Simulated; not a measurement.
Total energies of ZnMeEt (C3H8Zn) from the program at PBE0-D4/def2-TZVP, gas phase (1 Eh = 27.2114 eV = 2625.5 kJ/mol). The reference geometry is relaxed at r2SCAN-D4/def2-SVP.

```tsv
atom	x (Å)	y (Å)	z (Å)
Zn1	-0.6891	0.4166	-0.2456
C2	-2.2839	1.3823	0.2799
H3	-2.0401	2.2858	0.8646
H4	-2.9508	0.7613	0.9023
H5	-2.8687	1.7099	-0.5970
C6	0.9121	-0.5528	-0.7820
C7	1.7735	-1.0726	0.3752
H8	1.5167	0.1065	-1.4339
H9	0.6078	-1.3956	-1.4320
H10	2.6687	-1.6148	0.0204
H11	2.1350	-0.2561	1.0231
H12	1.2187	-1.7705	1.0250
```

```
                 state   geometry  energy (Eh)
      charge 0 singlet  reference  -1898.16284
      charge 1 doublet  reference  -1897.84036
free Zn atom (singlet)          –  -1779.14424
 free C atom (triplet)          –    -37.80537
 free H atom (doublet)          –     -0.50104
```

Q: Work out the vertical ionisation energy to the doublet.

A: E(charge 1 doublet) − E(charge 0 singlet) = -1897.84036 − (-1898.16284) = 0.32248 Eh = 8.78 eV. For comparison, −ε of the highest occupied level is 6.80 eV at this level, 1.98 eV less.

Q: What is the binding energy per atom against free atoms?

A: Atoms: 1 × (-1779.14424) + 3 × (-37.80537) + 8 × (-0.50104) = -1896.56867 Eh. Binding: -1896.56867 − (-1898.16284) = 1.59417 Eh = 43.38 eV, or 3.61 eV for each of 12 atoms (no zero-point energy, no counterpoise term).

Cost: of two timed runs behind this (PBE0-D4/def2-TZVP single point; inputs of 12 atoms), the shorter took 2.5 s of wall time and the longer 5.5 s, on 4 threads of Arm Neoverse V1. Launch command: `dft run in.yaml --threads 4 --pin off --events-out ev --progress --plain --max-ram 3916MiB`. The hosts were shared, and the program was a development build.
